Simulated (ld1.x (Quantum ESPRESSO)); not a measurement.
# Transferability test, ultrasoft potential for Au

| Item | Value |
| --- | --- |
| Element | gold |
| Generator | ld1.x (Quantum ESPRESSO) 7.5 |
| Type | ultrasoft |
| Functional | PBE |
| Relativity | fully relativistic |
| Frozen core | [Kr] 4d10 4f14 |
| Valence charge | 19 |
| Reference configuration | 5s2 5p6 5d10 6s1 6p0 |
| Partial waves | 5s (bound): rcut 1.20, rcutus 1.35 bohr; 6s (bound): rcut 1.20, rcutus 1.35 bohr; 5p (bound): rcut 1.70, rcutus 1.80 bohr; 6p (bound, empty): rcut 1.70, rcutus 1.80 bohr; 5d (bound): rcut 2.05, rcutus 2.25 bohr; 5d channel at 2.2 Ry: rcut 2.05, rcutus 2.25 bohr |
| Local potential | all-electron potential smoothed inside 1.90 bohr (lloc = -1) |
| Core correction | Bessel-smoothed model core, default radius (core density twice the valence density) |
| Augmentation charge | built from norm-conserving waves at rcut, not smoothed further |

Open shells are filled in proportion to 2j + 1 (rel_dist='average').

Energies are relative to the spin-unpolarised reference configuration 5s2 5p6 5d10 6s1 6p0; without spin polarisation the order of configurations can differ from experiment. Not all tests gave a result: 2 of 7 tests not solved or not reliable. Left out of the table: 5s2 5p6 5d9 6s1 6p1 (solver errors, printed error -4.6 eV); 5s2 5p6 5d10 6s0 6p1 (solver errors, printed error -1.3 eV).

Its overlap operator is not positive definite in a basis up to 400 Ry (lowest eigenvalue p1/2 -0.0004, p3/2 -0.02, d5/2 -0.28), so the file is unfit for use: the generalised eigenproblem breaks down once the basis is large enough, and its test numbers describe a broken file.

```json
{"valence configuration": "5s2 5p6 5d10 6s0 6p0", "charge": "+1", "ΔE all-electron (eV)": "9.427", "error AE − PS (meV)": "+1976"}
{"valence configuration": "5s2 5p6 5d9 6s0 6p0", "charge": "+2", "ΔE all-electron (eV)": "30.655", "error AE − PS (meV)": "+1747"}
{"valence configuration": "5s2 5p6 5d8 6s0 6p0", "charge": "+3", "ΔE all-electron (eV)": "64.533", "error AE − PS (meV)": "+1062"}
{"valence configuration": "5s2 5p5 5d10 6s1 6p0", "charge": "+1", "ΔE all-electron (eV)": "67.235", "error AE − PS (meV)": "-1500"}
{"valence configuration": "5s2 5p6 5d7 6s0 6p0", "charge": "+4", "ΔE all-electron (eV)": "112.226", "error AE − PS (meV)": "-63"}
```

Levels in the configuration 5s2 5p6 5d7 6s0 6p0:

```tsv
level	all-electron (eV)	pseudo (eV)
5s j=1/2	-160.197	-162.813
5p j=1/2	-123.537	-125.956
5p j=3/2	-106.530	-108.736
5d j=3/2	-56.139	-57.699
5d j=5/2	-54.141	-55.283
```

These tests converged, but a pseudo level misses the all-electron one widely, so the file describes the atom poorly there or has found another state: 5s2 5p6 5d10 6s0 6p0: empty 6p by 4.5 eV (a node warning on the way); 5s2 5p6 5d9 6s0 6p0: empty 6s by 3.2 eV (a node warning on the way); 5s2 5p6 5d8 6s0 6p0: empty 6s by 3.8 eV (a node warning on the way); 5s2 5p5 5d10 6s1 6p0: 6s by 2.3 eV; 5s2 5p6 5d7 6s0 6p0: empty 6p by 5.0 eV.

A Bessel basis up to 400 Ry misses an occupied level by 2.21 Ry, so cutoffs and ghosts were not judged.  The potential misses its own reference levels by up to 1.5 eV, so it is not fit for use.

Run time: the calculation behind this took 5.6 s (wall time) on one thread (processor not recorded).
